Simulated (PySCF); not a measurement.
## How methods differ on the ionisation energy of Rf⁶⁸⁺

Rf⁶⁸⁺ [Kr] → Rf⁶⁹⁺ [Ar] 3d10 4s2 4p5 [4p1/2^2 4p3/2^3, M_J = 3/2], as a difference of total energies. Calculation: PySCF 2.14, in an uncontracted even-tempered set (15 s from 14 bohr⁻², ratio 2.8; 14 p from 18 bohr⁻², ratio 2.8; 9 d from 31 bohr⁻², ratio 2.8; 4 f from 76 bohr⁻², ratio 3); the two-component X2C-1e Hamiltonian. Correlated levels: [Ne] frozen; the 74 highest virtual spinors dropped. "Screened" scales the spin-orbit matrix elements by Boettger's factors to mimic the two-electron term; Breit and QED terms are absent.

| method | ionisation energy (eV) |
| --- | --- |
| GHF (screened spin-orbit) | 5116.0 |
| GMP2 (screened spin-orbit) | 5117.4 |

Breit and QED terms and the two-electron picture change are absent.

For comparison: 5130 ± 50 eV (theoretical estimate listed by NIST; NIST Atomic Spectra Database, ionization energies).
